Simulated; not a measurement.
Species: HSe (charge +1, triplet). 
Structure (B3LYP-D3(BJ)/def2-TZVP minimum search):
```
Se
H 1 1.4947
```
Charge +1, spin multiplicity 3.

Basis-set convergence of Hartree-Fock and MP2 correlation energies (hartree) with the program. Frozen core in correlated methods unless marked; unrestricted references for open shells; no spin-orbit coupling. Frozen are the shells of the preceding noble gas and the d and f shells that filled before the atom's block. No relativistic terms.

| basis | functions | E(HF) | E(corr, MP2) |
|---|---|---|---|
| cc-pVDZ | 32 | -2400.06125 | -0.07702 |
| cc-pVTZ | 57 | -2400.13739 | -0.10113 |
| cc-pVQZ | 98 | -2400.14054 | -0.10978 |
| cc-pV5Z | 159 | -2400.14094 | -0.11358 |

Problem. Extrapolate the correlation energy of the two largest sets (X = 4 and 5) as X^-3.

Solution. E(corr) = (125·(-0.11358) - 64·(-0.10978))/61 = -0.1176 Eh, an estimate of the basis-set limit. The largest set recovers 96.6 % of it.
